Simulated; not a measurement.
Consider the formal exchange of groups at a C–Si bond: `C[SiH](S)N[SiH3]` + `C[CH2][Mg][CH3]` → `C[CH2][Mg][CH2]C` + `[SiH3]N[SiH2]S`.

Gas-phase electronic energies from the program, PBE0-D4/def2-TZVP geometries. CCSD(T)/CBS adds triple-zeta CCSD(T) − MP2 to the extrapolated MP2 energy (def2 sets, frozen cores). DFT in def2-TZVPP. B3LYP here is the variant with VWN-RPA as its local correlation; programs differ in this. For Mg outer-core shells are correlated without core-valence functions, which leaves a few kJ/mol of doubt a bond. One conformer a species, not always the lowest.

| level | ΔE (kcal/mol) | difference from CCSD(T)/CBS |
| --- | --- | --- |
| PBE-D4 | 17.6 | -0.2 |
| r2SCAN-D4 | 18.9 | 1.1 |
| PBE0-D4 | 17.9 | 0.1 |
| B3LYP-D4 | 17.9 | 0.1 |
| ωB97M-V | 18.4 | 0.6 |
| B2PLYP | 16.9 | -0.9 |
| r2SCAN | 18.6 | 0.8 |
| PBE0 | 16.9 | -0.9 |
| B3LYP | 16.1 | -1.7 |
| HF/def2-TZVPP | 15.5 | -2.3 |
| SCS-MP2/def2-TZVPP | 16.8 | -1.0 |
| CCSD/def2-TZVPP | 17.0 | -0.8 |
| CCSD(T)/def2-TZVPP | 17.3 | -0.5 |
| HF/CBS(def2) | 15.5 | -2.3 |
| MP2/CBS(def2) | 18.6 | 0.8 |
| CCSD/CBS(def2) | 17.6 | -0.2 |
| CCSD(T)/CBS | 17.8 | 0 |

Largest T1 diagnostic among the species: 0.011.

The D4 term adds +1.7 kcal/mol with B3LYP and +1.0 kcal/mol with PBE0; it sums over pairs of atoms, weighted by their polarisabilities, and B3LYP, whose exchange is more repulsive, gets the larger term. In def2-TZVPP, CCSD(T) changes the Hartree–Fock value by +1.7 kcal/mol (the triples alone add +0.2 kcal/mol) and MP2 changes it by +2.5 kcal/mol.

CCSD(T)/CBS has its own doubt, a few kJ/mol and more with outer-core shells, so smaller differences from it don't rank the levels.

Wall-clock times of runs on species here (11 to 15 atoms): PBE-D4/def2-TZVPP single point (4 runs), 2 to 3.6 s each on 2 to 4 threads, plus one NVIDIA H100 GPU for 2 of the runs; PBE0-D4/def2-TZVP vibrational analysis (2 runs), 86 s to 3.1 min each on 2 to 4 threads, plus one NVIDIA H100 GPU for one of the runs. They ran on AMD EPYC 7R13 or Arm Neoverse V2. The hosts and some GPUs were shared, and the program was a development build.
